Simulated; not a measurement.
Reactions of `B[O][GeH2][F]`.

Isolated molecules relaxed with PBE0-D4/def2-TZVP; ΔE leaves out vibrations. CBS: MP2 limit from def2 TZ/QZ plus the TZ coupled-cluster correction, frozen cores. This one scheme is used for every species. Functionals use def2-TZVPP. def2 core potentials past Kr. For Ge, Te outer-core shells are correlated without core-valence functions, which leaves a few kJ/mol of doubt a bond. Scalar relativity is left out up to krypton. Each species was taken in one conformer, which may not be the lowest.

```
                                                                       reaction  ωB97M-V (eV)  B2PLYP (eV)  CCSD(T)/CBS(def2) (eV)
                                 `B[O][GeH2][F]` + HCl → `[F][GeH2][Cl]` + `BO`         -0.45        -0.42                   -0.39
                               `B[O][GeH2][F]` + `BO` → `BOB` + `[OH][GeH2][F]`          0.32         0.32                    0.30
                   `B[O][GeH2][F]` + `[OH][GeH3]` → `[F][GeH2][O][GeH3]` + `BO`         -0.19        -0.19                   -0.20
                  `B[O][GeH2][F]` + `OC(F)(F)F` → `[F][GeH2][O]C(F)(F)F` + `BO`         -0.06        -0.04                   -0.04
                                `B[O][GeH2][F]` + HCl → `BCl` + `[OH][GeH2][F]`          0.44         0.44                    0.44
`B[O][GeH2][F]` + `[OH][Al]([Cl])[Cl]` → `B[O][Al]([Cl])[Cl]` + `[OH][GeH2][F]`          0.02         0.01                    0.02
                           `B[O][GeH2][F]` + `COCN` → `BNCOC` + `[OH][GeH2][F]`         -0.07        -0.07                   -0.07
           `B[O][GeH2][F]` + `[CH3][Zn][TeH]` → `[CH3][Zn][Te][GeH2][F]` + `BO`         -0.55        -0.45                   -0.55
                     `B[O][GeH2][F]` + `NC(=O)S` → `BNC(=O)S` + `[OH][GeH2][F]`          0.13         0.14                    0.11
                              `B[O][GeH2][F]` + CH₃OH → `BOC` + `[OH][GeH2][F]`         -0.14        -0.15                   -0.13
```

Largest T1 diagnostic: 0.016, for `BNC(=O)S`.

Wall times of runs on species here (2 to 13 atoms): PBE0-D4/def2-TZVPP single point (21 runs), 0.2 to 9 s each on 2 to 4 threads, plus one NVIDIA H100 GPU for one of the runs; PBE0-D4/def2-TZVP vibrational analysis (17 runs), 1.5 s to 2.4 min each on 2 to 4 threads, plus one NVIDIA H100 GPU for one of the runs. They ran on various AMD EPYC, Arm Neoverse and Intel Xeon processors (where recorded). Some hosts and some GPUs were shared, and the program was a development build.
